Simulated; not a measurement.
Gas-phase electronic energies from the program, PBE0-D4/def2-TZVP geometries. CCSD(T)/CBS is the MP2 limit (def2-TZVPP, def2-QZVPP) plus CCSD(T) − MP2 in def2-TZVPP, frozen cores. DFT in def2-TZVPP. B3LYP here is the variant with VWN-RPA as its local correlation; programs differ in this. Elements past krypton have def2 core potentials. For Te outer-core shells are correlated without core-valence functions, which leaves a few kJ/mol of doubt a bond. Each species was taken in one conformer, which may not be the lowest.

Consider the formal exchange of groups at a Te–Si bond: `C[SiH](N)[TeH]` + `N=C[SiH3]` → `N=C([SiH3])[TeH]` + `C[SiH2]N`.

`C[SiH](N)[TeH]`:

Z-matrix (Å, degrees):
```
C
Si 1 1.862
H 1 1.092 2 110.9
H 1 1.095 2 110.7 3 -120.7
H 1 1.092 2 110.2 3 119.9
N 2 1.714 1 107.8 3 58.5
Te 2 2.507 1 113.7 3 -57.5
H 2 1.492 1 109.2 3 -174.4
H 6 1.007 2 120.6 1 33.5
H 6 1.006 2 121.2 1 -176.4
H 7 1.657 2 91.7 1 -98.6
```

`N=C[SiH3]`:

Cartesian coordinates in Å:
```
N 1.286 0.882 -0.708
C 0.083 0.706 -0.343
Si -0.410 -0.905 0.511
H 1.413 1.793 -1.155
H -0.694 1.469 -0.508
H -1.476 -1.568 -0.287
H -0.975 -0.588 1.851
H 0.773 -1.787 0.639
```

`N=C([SiH3])[TeH]`:

```xyz
9

N    -1.957    0.387    0.057
C    -0.823   -0.156    0.184
Si    0.841    0.545   -0.382
Te   -0.796   -2.062    1.138
H    -1.892    1.296   -0.408
H     1.462   -0.379   -1.363
H     1.741    0.699    0.788
H     0.571    1.866   -1.010
H     0.853   -2.196    0.995
```

`C[SiH2]N`:

```xyz
10

C    -1.267   -0.504   -0.312
Si    0.102    0.533    0.429
N     1.708    0.124   -0.034
H    -2.243   -0.163    0.045
H    -1.157   -1.557   -0.038
H    -1.266   -0.438   -1.404
H     0.034    0.410    1.911
H    -0.114    1.951    0.030
H     2.152   -0.704    0.327
H     2.051    0.348   -0.954
```

| level | ΔE (kJ/mol) | difference from CCSD(T)/CBS |
| --- | --- | --- |
| PBE-D4 | 70.9 | -8.7 |
| r2SCAN-D4 | 73.3 | -6.3 |
| PBE0-D4 | 81.1 | 1.5 |
| B3LYP-D4 | 73.6 | -6.0 |
| ωB97X-V | 81.8 | 2.2 |
| ωB97M-V | 82.0 | 2.4 |
| B2PLYP | 75.2 | -4.4 |
| PBE | 71.4 | -8.2 |
| r2SCAN | 73.3 | -6.3 |
| PBE0 | 81.4 | 1.8 |
| B3LYP | 74.5 | -5.1 |
| HF/def2-TZVPP | 93.9 | 14.3 |
| MP2/def2-TZVPP | 76.5 | -3.1 |
| SCS-MP2/def2-TZVPP | 75.6 | -4.0 |
| CCSD/def2-TZVPP | 81.1 | 1.5 |
| CCSD(T)/def2-TZVPP | 76.7 | -2.9 |
| HF/def2-QZVPP | 92.7 | 13.1 |
| MP2/def2-QZVPP | 77.7 | -1.9 |
| SCS-MP2/def2-QZVPP | 77.2 | -2.4 |
| HF/CBS(def2) | 92.5 | 12.9 |
| MP2/CBS(def2) | 79.4 | -0.2 |
| CCSD/CBS(def2) | 84.0 | 4.4 |
| CCSD(T)/CBS | 79.6 | 0 |

Largest T1 diagnostic among the species: 0.013.

From PBE to PBE0 (25 % exact exchange), in def2-TZVPP and without D4, ΔE moves by +9.9 kJ/mol. In def2-TZVPP, CCSD(T) changes the Hartree–Fock value by −17.2 kJ/mol (the triples alone add −4.4 kJ/mol) and MP2 changes it by −17.4 kJ/mol.

CCSD(T)/CBS has its own doubt, a few kJ/mol and more with outer-core shells, so smaller differences from it don't rank the levels.

Wall-clock times of runs on species here (8 to 11 atoms): PBE-D4/def2-TZVPP single point (4 runs), 1.6 to 2.6 s each; B3LYP-D4/def2-TZVPP single point (4 runs), 2.2 to 4.1 s each; wB97X-V/def2-TZVPP single point (4 runs), 5.5 to 8 s each; wB97M-V/def2-TZVPP single point (4 runs), 7 to 11 s each; PBE0-D4/def2-TZVP relaxation (4 runs), 20 to 38 s each; CCSD(T)/def2-TZVPP single point (4 runs), 20 s to 2.7 min each. They ran on 2 to 4 threads of Arm Neoverse V1 or Arm Neoverse V2 (where recorded). Some hosts were shared, and the program was a development build.
